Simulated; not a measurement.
(EtBe-mu-H)2 (C₄H₁₂Be₂), 18 atoms. Hardware: 4 threads of AMD EPYC 9R45 on a shared host.

Correlated methods freeze 4 core orbitals.

Question: How many basis functions does each of these runs have, and roughly what does it cost? B97M-V/def2-TZVP, charge 0 singlet, energy, from earlier orbitals; PBE0-D4/def2-TZVP, charge 0 singlet, energy, from earlier orbitals; BHLYP-D4/def2-TZVP, charge 0 singlet, energy, from earlier orbitals; r2SCAN-D4/def2-TZVP, charge 0 singlet, energy, from earlier orbitals; PBE-D4/def2-SVP, charge 0 singlet, energy, from earlier orbitals; PBE-D4/def2-TZVP, charge 0 singlet, energy and forces, from earlier orbitals; MP2/def2-TZVP, charge 0 singlet, energy, from earlier orbitals; PBE0-D4/def2-SVP, charge 0 singlet, energy, from earlier orbitals; PBE-QIDH/def2-TZVP, charge 0 singlet, energy, from earlier orbitals; PBE-D4/def2-SVP, charge 0 singlet, relaxation, 15 steps; CCSD(T)/def2-SVP, charge 0 singlet, energy, from earlier orbitals.

Answer: Other jobs shared the machine, so times can vary by a factor of up to 3. A dash marks memory too small to be measured apart from the calling script's.

```csv
run,functions,fitting or Cholesky vectors,wall time,peak host memory (GiB)
"PBE-D4/def2-SVP, charge 0 singlet, energy, from earlier orbitals",134,1596,0.55 s,–
"PBE0-D4/def2-SVP, charge 0 singlet, energy, from earlier orbitals",134,1596,0.65 s,–
"PBE0-D4/def2-TZVP, charge 0 singlet, energy, from earlier orbitals",234,1530,1.1 s,0.55
"PBE-D4/def2-TZVP, charge 0 singlet, energy and forces, from earlier orbitals",234,1530,1.1 s,–
"BHLYP-D4/def2-TZVP, charge 0 singlet, energy, from earlier orbitals",234,1694,1.2 s,0.57
"r2SCAN-D4/def2-TZVP, charge 0 singlet, energy, from earlier orbitals",234,1530,1.4 s,–
"MP2/def2-TZVP, charge 0 singlet, energy, from earlier orbitals",234,1696,1.9 s,–
"PBE-QIDH/def2-TZVP, charge 0 singlet, energy, from earlier orbitals",234,1696,1.9 s,0.57
"B97M-V/def2-TZVP, charge 0 singlet, energy, from earlier orbitals",234,1530,3.3 s,–
"CCSD(T)/def2-SVP, charge 0 singlet, energy, from earlier orbitals",134,1472,6 s,1.1
"PBE-D4/def2-SVP, charge 0 singlet, relaxation, 15 steps",134,1596,8 s,–
```
